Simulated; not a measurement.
**Redistribution: CH3Br + C3H8Si → SiH3(CH3) + C3H5Br**

Species: CH3Br `CBr`, singlet; C3H8Si (prop-2-enylsilane) `C=CC[SiH3]`, singlet; SiH3(CH3) (methylsilane), singlet; C3H5Br (allyl bromide) `C=CCBr`, singlet. The partners trade Br for SiH3; both sit on C, so the bond types are kept.

Shapes, held fixed at every level: PBE0-D4/def2-TZVP. Flexible molecules stand in one conformer, not always the lowest. Programs: an electronic-structure code. Electronic energies: no zero-point or thermal term.

Estimate ΔE of this reaction.

The highest level, CCSD(T)/def2-TZVPP, gives ΔE = -16.5 kJ/mol; the levels span -18.9 to -15.2. The column of differences is taken from that level and isn't an error. No measured value is set beside it here. Relativity is left out for Br unless named. Correlated rows may include outer-core shells of Br, which these sets cover unevenly. Core time is wall time times threads, on shared x86 and Arm servers, and rough.

| level | kind | ΔE (kJ/mol) | less CCSD(T)/def2-TZVPP | core time (sum over the molecules) |
| --- | --- | --- | --- | --- |
| PBE-D4/def2-TZVPP | GGA | -17.4 | -0.9 | 16 s |
| r2SCAN-D4/def2-TZVPP | meta-GGA | -18.9 | -2.4 | 26 s |
| PBE0-D4/def2-TZVPP | global hybrid | -16.0 | +0.5 | 17 s |
| wB97M-V/def2-TZVPP | range-separated hybrid | -15.2 | +1.3 | 58 s |
| MP2/def2-TZVPP | perturbation theory | -18.3 | -1.8 | – |
| CCSD/def2-TZVPP | coupled cluster or CI | -16.2 | +0.3 | – |
| CCSD(T)/def2-TZVPP | coupled cluster or CI | -16.5 | 0.0 | 7.6 min |

Time and hardware: 23 timed runs behind this (inputs of 5 to 12 atoms) took 0.7 s to 2 min of wall time each (median 2.8 s), on 2 to 4 threads of Arm Neoverse V2 or Intel Xeon Platinum 8488C (where recorded). For example: PBE-D4/def2-TZVPP single point (4 runs), 0.75 to 2.3 s each; CCSD(T)/def2-TZVPP single point (4 runs), 3.9 s to 2 min each. The times give a sense of scale, and aren't a controlled comparison. Some hosts were shared, so the times are rough. The program was a development build.
